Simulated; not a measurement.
Xe27+, 27 electrons, occupied as [Ne] 3s2 3p5 3d9 4s1 (not the ground configuration). All-electron calculation, scalar-relativistic Kohn-Sham, PBE, spin-polarised, spherical densities, finite nucleus; open shells are filled with parallel spins first (spin-orbit coupling, left out, can overturn this in heavy ions); Fermi nuclear charge, rms radius 4.7859 fm. Program: a radial shooting solver on a logarithmic mesh with Libxc functionals.

Local quantities along the radius. ELF = 1/(1 + alpha^2) is the electron localisation function; alpha = (tau - tau_W)/tau_unif compares the Pauli kinetic energy density with that of the uniform gas (summed over spins). tau is taken from the large components.

```
   r/bohr * ELF (the largest magnitude, 0.999, reaches the edge; | marks zero)
 0.001499 |                                                      *
 0.001921 |                                                      *
 0.002442 |                                                      *
 0.003104 |                                                      *
 0.003946 |                                                      *
 0.005056 |                                                      *
 0.006428 |                                                      *
 0.008171 |                                                      *
  0.01039 |                                                      *
  0.01321 |                                                     *
  0.01692 |                                                   *
  0.02151 |                                             *
  0.02735 |                                *
  0.03477 |                  *
  0.04455 |                 *
  0.05664 |                            *
    0.072 |                                       *
  0.09153 |                                        *
   0.1164 |                              *
   0.1491 |                 *
   0.1895 |                       *
    0.241 |                                     *
   0.3063 |                                         *
   0.3925 |                               *
    0.499 |           *
   0.6344 |             *
   0.8064 |                                       *
    1.025 |                                                  *
    1.314 |                                                    *
     1.67 |                                                 *
```

On this mesh the ELF has minima near r = 0.039, 0.15, 0.56 bohr, which separate the shells, and maxima near 0.081 (0.76), 0.31 (0.76), 1.3 (0.96).

Self-consistent cycle (total energy in hartree, residual of the potential): 1: -6976.441354, 6e+01; 2: -7007.250176, 4e+01; 3: -7029.804398, 1e+00; 4: -7029.915152, 7e-01; 5: -7029.903132, 3e-02; 6: -7029.902940, 1e-03; 7: -7029.902966, 3e-04; 8: -7029.902967, 1e-04; 9: -7029.902968, 3e-05; 10: -7029.902968, 4e-06; 11: -7029.902968, 4e-06; 12: -7029.902968, 7e-08; 13: -7029.902968, 1e-08; 14: -7029.902968, 5e-09.

The run behind this took 0.19 s of wall time on one thread of Arm Neoverse N1. The host was shared with other jobs.
